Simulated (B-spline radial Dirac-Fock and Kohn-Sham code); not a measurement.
Photoemission from Bk⁵⁺ at 9780 eV, detector at θ = 54.7°, φ = 180°

System: berkelium as Bk⁵⁺ in the configuration [Rn] 5f6. Level of theory: Dirac-Hartree-Slater photoionisation with a Latter tail; cross sections with all multipoles, angular parameters from the dipole term and its interference with E2; a radial finite-basis atomic code. Thresholds are orbital energies of the model. For linearly polarised light dσ/dΩ = σ/(4π) [1 + β P₂(cos θ) + (δ + γ cos²θ) sin θ cos φ], with θ from the polarisation vector and φ the angle between the beam and the projection of the electron momentum on the plane normal to the polarisation. The dipole factor is 1 + βP₂ and the non-dipole term is the rest of the bracket. Open shells are filled statistically over j.

| subshell | threshold (eV) | σ (kb) | β | γ | δ | dipole factor | non-dipole term | dσ/dΩ (kb/sr) |
| --- | --- | --- | --- | --- | --- | --- | --- | --- |
| 3s | 6589.5 | 5.58 | 1.72 | 0.82 | -0.006 | 1.002 | -0.219 | 0.347 |
| 3p1/2 | 6215.5 | 8.52 | 1.52 | 0.09 | -0.001 | 1.001 | -0.025 | 0.662 |
| 3p3/2 | 5034.0 | 17.5 | 1.60 | -0.08 | 0.026 | 1.001 | +0.001 | 1.39 |
| 3d3/2 | 4432.3 | 15.4 | 1.31 | 0.56 | 0.136 | 1.001 | -0.263 | 0.903 |
| 3d5/2 | 4199.1 | 19.4 | 1.25 | 0.74 | 0.130 | 1.001 | -0.308 | 1.07 |
| 4s | 1794.5 | 1.85 | 1.77 | 0.09 | -0.009 | 1.002 | -0.018 | 0.144 |
| 4p1/2 | 1619.9 | 2.46 | 1.68 | 0.07 | -0.012 | 1.001 | -0.009 | 0.194 |
| 4p3/2 | 1301.7 | 4.60 | 1.75 | 0.12 | 0.027 | 1.002 | -0.054 | 0.347 |
| 4d3/2 | 1021.3 | 3.32 | 1.42 | 0.94 | 0.112 | 1.001 | -0.347 | 0.173 |
| 4d5/2 | 963.5 | 4.19 | 1.27 | 1.04 | 0.118 | 1.001 | -0.380 | 0.207 |
| 4f5/2 | 592.8 | 0.735 | 0.89 | 1.54 | 0.343 | 1.001 | -0.701 | 0.0175 |
| 4f7/2 | 576.9 | 0.877 | 0.84 | 1.55 | 0.356 | 1.001 | -0.713 | 0.0201 |
| 5s | 465.4 | 0.523 | 1.78 | 0.00 | -0.009 | 1.002 | +0.007 | 0.0420 |
| 5p1/2 | 393.7 | 0.644 | 1.70 | 0.11 | -0.012 | 1.001 | -0.021 | 0.0503 |
| 5p3/2 | 312.4 | 1.16 | 1.77 | 0.18 | 0.026 | 1.002 | -0.071 | 0.0861 |
| 5d3/2 | 205.6 | 0.702 | 1.43 | 1.01 | 0.106 | 1.001 | -0.361 | 0.0357 |
| 5d5/2 | 193.2 | 0.879 | 1.26 | 1.09 | 0.115 | 1.001 | -0.392 | 0.0426 |
| 5f5/2 | 74.72 | 0.0443 | 0.88 | 1.55 | 0.336 | 1.001 | -0.696 | 0.00107 |
| 5f7/2 | 72.73 | 0.0523 | 0.83 | 1.55 | 0.350 | 1.001 | -0.709 | 0.00121 |
| 6s | 120.8 | 0.119 | 1.78 | -0.02 | -0.009 | 1.002 | +0.013 | 0.00963 |
| 6p1/2 | 97.65 | 0.130 | 1.70 | 0.13 | -0.013 | 1.001 | -0.024 | 0.0101 |
| 6p3/2 | 81.63 | 0.224 | 1.78 | 0.20 | 0.026 | 1.002 | -0.075 | 0.0165 |

Values without a named source are computed, but for edge energies of neutral atoms, which are taken from tables.
